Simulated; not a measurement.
# Nudged elastic band run: BCl$_{2}$H$_{5}$OSi

input.yaml

```yaml
crystal:
  periodic: [false, false, false]
  atoms:
    - { symbol: B, position_ang: [0.094791, -0.087138, 0.161604] }
    - { symbol: H, position_ang: [0.677349, 0.503709, 1.047883] }
    - { symbol: Cl, position_ang: [1.197864, -0.667535, -1.204581] }
    - { symbol: Cl, position_ang: [-1.446082, 0.733713, -0.40683] }
    - { symbol: O, position_ang: [-0.40351, -1.494727, 0.792458] }
    - { symbol: Si, position_ang: [-0.515498, -2.949157, -0.229128] }
    - { symbol: H, position_ang: [0.82394, -3.595379, -0.279009] }
    - { symbol: H, position_ang: [-1.459002, -3.755979, 0.617309] }
    - { symbol: H, position_ang: [-1.135206, -2.64055, -1.548811] }
    - { symbol: H, position_ang: [-1.189347, -1.328355, 1.356007] }
basis:
  gaussian: { orbitals: def2-SVP }
hamiltonian:
  xc: pbe
  dispersion: d4
neb:
  order_check: false
  images: 7
  f_tol: 0.03
  max_iterations: 60
  final_atoms:
    - { symbol: B, position_ang: [0.22618439, -0.43336196, -0.72592302] }
    - { symbol: H, position_ang: [-0.72979773, -0.20439139, 2.19617495] }
    - { symbol: Cl, position_ang: [1.56994485, 0.70118719, -0.84268851] }
    - { symbol: Cl, position_ang: [-1.44231001, 0.18464516, -0.84905224] }
    - { symbol: O, position_ang: [0.46642052, -1.74569176, -0.55219822] }
    - { symbol: Si, position_ang: [-0.62962858, -3.05093628, -0.39607969] }
    - { symbol: H, position_ang: [0.22944868, -4.26088138, -0.20241214] }
    - { symbol: H, position_ang: [-1.5114791, -2.83038189, 0.79625746] }
    - { symbol: H, position_ang: [-1.44292356, -3.17299366, -1.65021191] }
    - { symbol: H, position_ang: [-0.09056046, -0.46859202, 2.53303531] }
  initial_path:
    images:
      - { positions_ang: [[0.094791, -0.087138, 0.161604], [0.677349, 0.503709, 1.047883], [1.197864, -0.667535, -1.204581], [-1.446082, 0.733713, -0.40683], [-0.40351, -1.494727, 0.792458], [-0.515498, -2.949157, -0.229128], [0.82394, -3.595379, -0.279009], [-1.459002, -3.755979, 0.617309], [-1.135206, -2.64055, -1.548811], [-1.189347, -1.328355, 1.356007]] }
      - { positions_ang: [[0.0521247, -0.06174701, 0.11828457], [0.50725526, 0.38122515, 1.16756279], [1.27021186, -0.47750628, -1.15761279], [-1.51630885, 0.53454974, -0.52126172], [-0.27785479, -1.5214604, 0.72413312], [-0.54703823, -2.94526931, -0.21873488], [0.69653154, -3.70495302, -0.27796682], [-1.5399617, -3.65318163, 0.61922237], [-1.12668097, -2.62581594, -1.5436016], [-0.87297981, -1.20723931, 1.39687697]] }
      - { positions_ang: [[0.00945839, -0.03635602, 0.07496514], [0.33716152, 0.2587413, 1.28724259], [1.34255973, -0.28747756, -1.11064458], [-1.58653571, 0.33538649, -0.63569345], [-0.15219958, -1.54819379, 0.65580824], [-0.57857846, -2.94138161, -0.20834177], [0.56912307, -3.81452704, -0.27692464], [-1.6209214, -3.55038427, 0.62113573], [-1.11815594, -2.61108187, -1.5383922], [-0.55661263, -1.08612361, 1.43774694]] }
      - { positions_ang: [[-0.03320791, -0.01096503, 0.03164571], [0.16706777, 0.13625745, 1.40692238], [1.41490759, -0.09744885, -1.06367638], [-1.65676256, 0.13622323, -0.75012517], [-0.02654437, -1.57492719, 0.58748336], [-0.61011868, -2.93749392, -0.19794865], [0.44171461, -3.92410106, -0.27588246], [-1.7018811, -3.4475869, 0.6230491], [-1.10963091, -2.59634781, -1.5331828], [-0.24024544, -0.96500792, 1.47861691]] }
      - { positions_ang: [[-0.07587421, 0.01442596, -0.01167372], [-0.00302597, 0.0137736, 1.52660217], [1.48725546, 0.09257987, -1.01670817], [-1.72698942, -0.06294003, -0.8645569], [0.09911084, -1.60166059, 0.51915848], [-0.64165891, -2.93360623, -0.18755554], [0.31430615, -4.03367508, -0.27484028], [-1.7828408, -3.34478954, 0.62496247], [-1.10110588, -2.58161374, -1.52797339], [0.07612175, -0.84389223, 1.51948688]] }
      - { positions_ang: [[-0.00035956, -0.09752102, -0.19023604], [-0.18471891, -0.04076765, 1.69399537], [1.5079278, 0.2447317, -0.97320325], [-1.65581956, -0.00104373, -0.86068073], [0.19093826, -1.63766838, 0.25131931], [-0.63865133, -2.96293874, -0.23968658], [0.29309178, -4.09047665, -0.25673325], [-1.71500038, -3.21618763, 0.66778621], [-1.1865603, -2.72945872, -1.55853302], [0.0344512, -0.75006718, 1.77287399]] }
      - { positions_ang: [[0.07515509, -0.209468, -0.36879837], [-0.36641185, -0.09530889, 1.86138856], [1.52860015, 0.39688353, -0.92969834], [-1.58464971, 0.06085256, -0.85680457], [0.28276568, -1.67367617, -0.01651987], [-0.63564374, -2.99227126, -0.29181761], [0.27187741, -4.14727823, -0.23862621], [-1.64715995, -3.08758571, 0.71060996], [-1.27201472, -2.8773037, -1.58909265], [-0.00721935, -0.65624213, 2.02626109]] }
      - { positions_ang: [[0.15066974, -0.32141498, -0.54736069], [-0.54810479, -0.14985014, 2.02878176], [1.5492725, 0.54903536, -0.88619342], [-1.51347986, 0.12274886, -0.8529284], [0.3745931, -1.70968396, -0.28435905], [-0.63263616, -3.02160377, -0.34394865], [0.25066304, -4.2040798, -0.22051917], [-1.57931953, -2.9589838, 0.75343371], [-1.35746914, -3.02514868, -1.61965228], [-0.04888991, -0.56241707, 2.2796482]] }
      - { positions_ang: [[0.22618439, -0.43336196, -0.72592302], [-0.72979773, -0.20439139, 2.19617495], [1.56994485, 0.70118719, -0.84268851], [-1.44231001, 0.18464516, -0.84905224], [0.46642052, -1.74569176, -0.55219822], [-0.62962858, -3.05093628, -0.39607969], [0.22944868, -4.26088138, -0.20241214], [-1.5114791, -2.83038189, 0.79625746], [-1.44292356, -3.17299366, -1.65021191], [-0.09056046, -0.46859202, 2.53303531]] }
```

Command:

```bash
$ dft run input.yaml --threads 2 --pin off --max-ram 3072MiB --backend cpu --events-out ev --progress --plain --runs-dir out
```

Output, in part (warnings, iteration lines, the closing report on the highest movable image, with atoms numbered from 0):

```
NEB end point (image 0): max|allowed force component| = 6.753e-3 eV/Å (the criterion of neb.relax_end_points is 1.000e-2)
NEB end point (image 8): max|allowed force component| = 2.568e-2 eV/Å (the criterion of neb.relax_end_points is 1.000e-2)
NEB iter   1: max|band force component| = 5.965e0 eV/Å  barrier→ = 2.7650 eV  barrier← = 3.4797 eV  Δτ_max = 0.2000 Å  (240 SCF iters)
NEB iter   2: max|band force component| = 3.798e0 eV/Å  barrier→ = 1.7852 eV  barrier← = 2.5000 eV  Δτ_max = 0.2000 Å  (228 SCF iters)
NEB iter   3: max|band force component| = 2.306e0 eV/Å  barrier→ = 1.0842 eV  barrier← = 1.7990 eV  Δτ_max = 0.2000 Å  (216 SCF iters)
NEB iter   4: max|band force component| = 3.507e0 eV/Å  barrier→ = 1.0254 eV  barrier← = 1.7402 eV  Δτ_max = 0.1020 Å  (204 SCF iters)
NEB iter   5: max|band force component| = 8.265e-1 eV/Å  barrier→ = 0.9577 eV  barrier← = 1.6725 eV  Δτ_max = 0.1986 Å  (200 SCF iters)
NEB iter   6: max|band force component| = 1.398e0 eV/Å  barrier→ = 0.8389 eV  barrier← = 1.5537 eV  Δτ_max = 0.1002 Å  (196 SCF iters)
NEB iter   7: max|band force component| = 9.782e-1 eV/Å  barrier→ = 0.6680 eV  barrier← = 1.3828 eV  Δτ_max = 0.1014 Å  (198 SCF iters)
NEB iter   8: max|band force component| = 2.271e0 eV/Å  barrier→ = 0.6267 eV  barrier← = 1.3415 eV  Δτ_max = 0.0500 Å  (198 SCF iters)
NEB iter   9: max|band force component| = 7.999e-1 eV/Å  barrier→ = 0.4969 eV  barrier← = 1.2117 eV  CI = image 4  Δτ_max = 0.1004 Å  (199 SCF iters)
NEB iter  10: max|band force component| = 6.234e-1 eV/Å  barrier→ = 0.6591 eV  barrier← = 1.3739 eV  CI = image 4  Δτ_max = 0.1009 Å  (196 SCF iters)
NEB iter  11: max|band force component| = 6.076e-1 eV/Å  barrier→ = 0.8073 eV  barrier← = 1.5221 eV  CI = image 4  Δτ_max = 0.0502 Å  (199 SCF iters)
NEB iter  12: max|band force component| = 5.877e-1 eV/Å  barrier→ = 0.8824 eV  barrier← = 1.5972 eV  CI = image 4  Δτ_max = 0.1004 Å  (198 SCF iters)
NEB iter  13: max|band force component| = 6.033e-1 eV/Å  barrier→ = 0.9756 eV  barrier← = 1.6904 eV  CI = image 4  Δτ_max = 0.0494 Å  (200 SCF iters)
NEB iter  14: max|band force component| = 5.365e-1 eV/Å  barrier→ = 0.9608 eV  barrier← = 1.6756 eV  CI = image 4  Δτ_max = 0.0820 Å  (186 SCF iters)
NEB iter  15: max|band force component| = 3.884e-1 eV/Å  barrier→ = 0.9523 eV  barrier← = 1.6671 eV  CI = image 4  Δτ_max = 0.0998 Å  (201 SCF iters)
NEB iter  16: max|band force component| = 3.726e-1 eV/Å  barrier→ = 0.9473 eV  barrier← = 1.6621 eV  CI = image 4  Δτ_max = 0.0781 Å  (199 SCF iters)
NEB iter  17: max|band force component| = 1.700e-1 eV/Å  barrier→ = 0.9429 eV  barrier← = 1.6577 eV  CI = image 4  Δτ_max = 0.0995 Å  (197 SCF iters)
NEB iter  18: max|band force component| = 3.673e-1 eV/Å  barrier→ = 0.9419 eV  barrier← = 1.6567 eV  CI = image 4  Δτ_max = 0.0501 Å  (200 SCF iters)
NEB iter  19: max|band force component| = 8.280e-2 eV/Å  barrier→ = 0.9408 eV  barrier← = 1.6555 eV  CI = image 4  Δτ_max = 0.0598 Å  (200 SCF iters)
NEB iter  20: max|band force component| = 6.466e-2 eV/Å  barrier→ = 0.9405 eV  barrier← = 1.6553 eV  CI = image 4  Δτ_max = 0.1006 Å  (202 SCF iters)
NEB iter  21: max|band force component| = 3.416e-1 eV/Å  barrier→ = 0.9404 eV  barrier← = 1.6552 eV  CI = image 4  Δτ_max = 0.0495 Å  (180 SCF iters)
NEB iter  22: max|band force component| = 4.914e-2 eV/Å  barrier→ = 0.9403 eV  barrier← = 1.6551 eV  CI = image 4  Δτ_max = 0.0491 Å  (189 SCF iters)
NEB iter  23: max|band force component| = 3.615e-2 eV/Å  barrier→ = 0.9403 eV  barrier← = 1.6551 eV  CI = image 4  Δτ_max = 0.0908 Å  (168 SCF iters)
NEB iter  24: max|band force component| = 3.642e-1 eV/Å  barrier→ = 0.9403 eV  barrier← = 1.6551 eV  CI = image 4  Δτ_max = 0.0453 Å  (170 SCF iters)
NEB iter  25: max|band force component| = 2.082e-1 eV/Å  barrier→ = 0.9403 eV  barrier← = 1.6551 eV  CI = image 4  Δτ_max = 0.0338 Å  (157 SCF iters)
NEB iter  26: max|band force component| = 6.135e-2 eV/Å  barrier→ = 0.9403 eV  barrier← = 1.6551 eV  CI = image 4  Δτ_max = 0.0159 Å  (154 SCF iters)
NEB iter  27: max|band force component| = 9.737e-3 eV/Å  barrier→ = 0.9403 eV  barrier← = 1.6551 eV  CI = image 4  Δτ_max = 0.0000 Å  (335 SCF iters)
Total energy: -35699.69579245 eV, -1311.9396222495 hartree
Atom 0 at    -0.035384    -0.202993     0.044198 Å, force     0.000029     0.000238    -0.000270 eV/Å
Atom 1 at     0.106990     0.095507     1.370368 Å, force    -0.000084     0.000089     0.000005 eV/Å
Atom 2 at     1.234464     0.670045    -0.873269 Å, force    -0.000072     0.000003     0.000054 eV/Å
Atom 3 at    -1.761000     0.105199    -0.417399 Å, force     0.000027     0.000017     0.000078 eV/Å
Atom 4 at     0.275291    -1.696361     0.265201 Å, force     0.000465    -0.000204    -0.000239 eV/Å
Atom 5 at    -0.681598    -3.041738    -0.242938 Å, force    -0.000320    -0.000153     0.000009 eV/Å
Atom 6 at     0.124534    -4.240474     0.151252 Å, force    -0.000005     0.000022    -0.000031 eV/Å
Atom 7 at    -2.002513    -3.045529     0.464811 Å, force     0.000045     0.000009    -0.000033 eV/Å
Atom 8 at    -0.848165    -2.966173    -1.727724 Å, force     0.000030    -0.000028     0.000064 eV/Å
Atom 9 at     0.232678    -0.958880     1.272403 Å, force    -0.000117     0.000007     0.000363 eV/Å
Dipole moment:    -0.080615    -0.499780     0.298790 e Å
```

It converged. The profile has 2 maxima (images 2, 4) with wells between them (image 3): this band takes more than one step, which may be the mechanism or a detour left from its start path. A vibrational analysis at the climbing image gives one clearly imaginary mode, 1255i cm⁻¹: a first-order saddle point. The orbitals stay closed-shell, which can raise the energy where a bond breaks towards radicals; this wasn't checked here.

Final band (atoms are numbered from 1 in the order of the input):

```tsv
image	path coordinate (Å)	energy (kJ/mol)	B1–H2 (Å)	O5–H10 (Å)	H2–H10 (Å)
0	0.00	0.0	1.21	0.98	2.63
1	1.21	6.3	1.22	0.98	2.41
2	2.43	6.5	1.22	0.98	2.29
3	3.64	4.6	1.22	0.98	2.42
4	4.86	90.7	1.37	1.25	1.07
5	5.64	-24.0	2.05	1.98	0.78
6	6.42	-62.5	2.70	2.61	0.77
7	7.21	-68.1	3.08	3.08	0.77
8	7.99	-69.0	3.08	3.39	0.77
```

The run took 6.4 min on 2 threads of Arm Neoverse V1, on a shared host, peak memory 0.15 GiB.
